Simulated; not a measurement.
Harmonic frequencies (cm⁻¹) at PBE0-D4/def2-TZVP from the program: 49, 52, 103, 148, 195, 226, 310, 323, 366, 370, 428, 517, 527, 571, 602, 625, 690, 795, 893, 1014, 1095, 1129, 1156, 1189, 1230, 1240, 1246, 1268, 1344, 1386, 1411, 1443, 1453, 3095, 3099, 3157.

Each molecule was computed in one conformer, which needn't be the lowest.

(1) Which molecule is it?
A. `FC(F)CC(F)(F)C(F)(F)F`
B. `CCCC`
C. `FC(F)C(F)C(F)(F)C(F)F`
D. `FC(F)C(F)(C(F)F)C(F)F`

Results:

(1) A.

Wall-clock times of runs on species here: PBE0-D4/def2-TZVP vibrational analysis (4 runs), 1.8 to 3.5 min each. They ran on 2 to 4 threads of AMD EPYC 7R13 (where recorded), plus one NVIDIA H100 GPU for 3 of the runs. Some shared hosts and GPUs; development build.
